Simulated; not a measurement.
Q: U I, 92 electrons, occupied as [Rn] 5f3 6d1 7s2. All-electron calculation, scalar-relativistic Kohn-Sham, LDA (Slater exchange, VWN5 correlation), spin-polarised, spherical densities, finite nucleus; open shells are filled with parallel spins first (spin-orbit coupling, left out, can overturn this in heavy ions); Fermi nuclear charge, rms radius 5.8571 fm. Program: a radial shooting solver on a logarithmic mesh with Libxc functionals. Some entries of the table are withheld. Estimate them.

orbital  occ.  eigenvalue (hartree)  <1/r> (bohr^-1)  <r> (bohr)
1s down     1             -4256.817            122.4     0.01367
1s up       1             -4256.817            122.4     0.01367
2s up       1             -796.0772            28.87     0.05736
2s down     1             -796.0763            28.87     0.05736
2p up       3             -662.1973            24.15     0.05341
2p down     3             -662.1965            24.15     0.05341
3s up       1             -200.9997            10.65      0.1480
3s down     1             -200.9904            10.65      0.1480
3p up       3             -163.8125            9.315      0.1522
3p down     3             -163.8030            9.316      0.1522
3d up       5             -131.3637            8.646      0.1384
3d down     5             -131.3559            8.646      0.1384
4s up       1             -51.18072            4.649      0.3205
4s down     1             -51.17349            4.648      0.3206
4p up       3             -39.02207            4.091      0.3452
4p down     3             -39.01538            4.091      0.3452
4d up       5             -26.73817            3.696      0.3582
4d down     5             -26.73086            3.696      0.3582
4f up       7             -13.70917            3.353      0.3547
4f down     7             -13.69900            3.353      0.3546
5s up       1             -11.39550            2.098      0.6673
5s down     1             -11.36216            2.101      0.6666
5p up       3              -7.62720            1.809      0.7517
5p down     3              -7.58447            1.812      0.7505
5d up       5              -3.65702            1.497      0.8843
5d down     5              -3.60396            1.501      0.8825
6s up       1              -1.78679           0.8974       1.469
6s down     1              -1.72481           0.8951       1.472
6p up       3              -0.87974           0.7123       1.816
6p down     3              -0.82510           0.7074       1.828
7s up       1                   (1)           0.3150       3.977
5f up       3              -0.15032              (2)       1.487
7s down     1                   (3)           0.3024       4.134
6d up       1              -0.10303           0.4075       3.182
5f down     0              -0.09174              (4)       1.525
6d down     0              -0.07188           0.3818       3.436
7p up       0              -0.04834           0.2124       5.841
7p down     0              -0.03967           0.1997       6.190

A: 
(1) 7s up eigenvalue (hartree): -0.16943
(2) 5f up <1/r> (bohr^-1): 0.9119
(3) 7s down eigenvalue (hartree): -0.14842
(4) 5f down <1/r> (bohr^-1): 0.9010

The run behind this took 0.44 s (wall time) on one thread (processor not recorded).
